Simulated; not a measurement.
The numbers below are computed, except where a source is named.
Isoelectronic series with 25 electrons, all held in the configuration [Ar] 3d5 4s2, which need not be the ground one along the series. Level of theory: scalar-relativistic Kohn-Sham, r2SCAN, spin-polarised, spherical densities, finite nucleus; open shells are filled with parallel spins first (spin-orbit coupling, left out, can overturn this in heavy ions); meta-GGA in the generalised Kohn-Sham scheme; Fermi nuclear charge, rms radius of each element as measured or else 0.836 A^(1/3) + 0.57 fm (a radial shooting solver on a logarithmic mesh with Libxc functionals). Total energies (hartree) and mean radii <r> (bohr) (* marks an orbital that is empty in some or all of the ions):

[
 {"ion": "Mn", "E (hartree)": "-1158.74197", "3d down*": "1.458", "4s down": "3.396", "4s up": "2.961"},
 {"ion": "Zn5+", "E (hartree)": "-1785.75610", "3d down*": "0.7003", "4s down": "1.680", "4s up": "1.636"},
 {"ion": "Br10+", "E (hartree)": "-2559.75962", "3d down*": "0.5089", "4s down": "1.195", "4s up": "1.177"},
 {"ion": "Zr15+", "E (hartree)": "-3482.97861", "3d down*": "0.4041", "4s down": "0.9370", "4s up": "0.9272"},
 {"ion": "Rh20+", "E (hartree)": "-4558.64583", "3d down*": "0.3362", "4s down": "0.7723", "4s up": "0.7660"},
 {"ion": "Sn25+", "E (hartree)": "-5790.77561", "3d down*": "0.2882", "4s down": "0.6567", "4s up": "0.6523"},
 {"ion": "Cs30+", "E (hartree)": "-7184.1761", "3d down*": "0.2523", "4s down": "0.5706", "4s up": "0.5674"},
 {"ion": "Nd35+", "E (hartree)": "-8744.5534", "3d down*": "0.2243", "4s down": "0.5037", "4s up": "0.5012"},
 {"ion": "Tb40+", "E (hartree)": "-10478.6193", "3d down*": "0.2019", "4s down": "0.4500", "4s up": "0.4480"},
 {"ion": "Yb45+", "E (hartree)": "-12394.2508", "3d down*": "0.1835", "4s down": "0.4058", "4s up": "0.4041"},
 {"ion": "Re50+", "E (hartree)": "-14500.9720", "3d down*": "0.1682", "4s down": "0.3686", "4s up": "0.3673"},
 {"ion": "Hg55+", "E (hartree)": "-16809.8364", "3d down*": "0.1551", "4s down": "0.3369", "4s up": "0.3357"},
 {"ion": "At60+", "E (hartree)": "-19334.2495", "3d down*": "0.1438", "4s down": "0.3093", "4s up": "0.3084"},
 {"ion": "Th65+", "E (hartree)": "-22089.6926", "3d down*": "0.1340", "4s down": "0.2851", "4s up": "0.2843"},
 {"ion": "Am70+", "E (hartree)": "-25096.4332", "3d down*": "0.1254", "4s down": "0.2636", "4s up": "0.2628"},
 {"ion": "Fm75+", "E (hartree)": "-28379.5185", "3d down*": "0.1178", "4s down": "0.2442", "4s up": "0.2435"},
 {"ion": "Db80+", "E (hartree)": "-31967.7018", "3d down*": "0.1110", "4s down": "0.2266", "4s up": "0.2260"},
 {"ion": "Ds85+", "E (hartree)": "-35899.3569", "3d down*": "0.1049", "4s down": "0.2105", "4s up": "0.2099"},
 {"ion": "Mc90+", "E (hartree)": "-40225.0188", "3d down*": "0.09932", "4s down": "0.1955", "4s up": "0.1950"}
]

3d down drops below 4s down between Mn and Zn5+.

Time and hardware: 19 timed runs behind this took 0.16 to 0.23 s of wall time each (median 0.17 s), on one thread (processor not recorded).
